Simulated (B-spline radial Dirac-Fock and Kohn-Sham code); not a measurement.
## L2 emission of Ra³⁺

System: radium as Ra³⁺, configuration 1s2 2s2 2p6 3s2 3p6 3d10 4s2 4p6 4d10 4f14 5s2 5p6 5d10 6s2 6p5.

Input file task.json (cfg lists n, l and occupation; rrms is the nuclear radius in fm):

```json
{"items": [{
  "Z": 88,
  "q": 3,
  "cfg": [[1, 0, 2], [2, 0, 2], [2, 1, 6], [3, 0, 2], [3, 1, 6], [3, 2, 10], [4, 0, 2], [4, 1, 6], [4, 2, 10], [4, 3, 14], [5, 0, 2], [5, 1, 6], [5, 2, 10], [6, 0, 2], [6, 1, 5]],
  "A": 226,
  "rrms": 5.7211,
  "do": ["binding", "quiet", "decay"],
  "holes": ["K", "L1", "L2", "L3", "M1", "M2", "M3", "M4", "M5", "N1", "N2", "N3", "N4", "N5", "N6", "N7"]
}]}
```

Command: `python xray_run.py task.json out`

These are calculated numbers from a radial atomic solver; the model is one-electron (LDA, Dirac) transition rates at Dirac-Fock energies.

```tsv
line	multipole	energy (eV)	width (meV)	share (%)
L2-M1	E1	13654.6	70.4	2.08
L2-M3	E2	14692.3	3.33	0.0983
L2-M4	E1	15233.6	2610	77.3
L2-N1	E1	17268.7	18.9	0.558
L2-N3	E2	17599.1	0.972	0.0287
L2-N4	E1	17842.7	565	16.7
L2-N6	E2	18197.1	3.11	0.0919
L2-O1	E1	18227.0	4.65	0.137
L2-O4	E1	18412.2	100	2.95
L2-P1	E1	18452.4	0.945	0.0279
```

The listed lines hold 100.0 % of the radiative rate. The radiative width is 3.38 eV in the length form and 3.46 eV in the velocity form; the two differ because the transition energies are not eigenvalue differences of the potential that gave the orbitals.
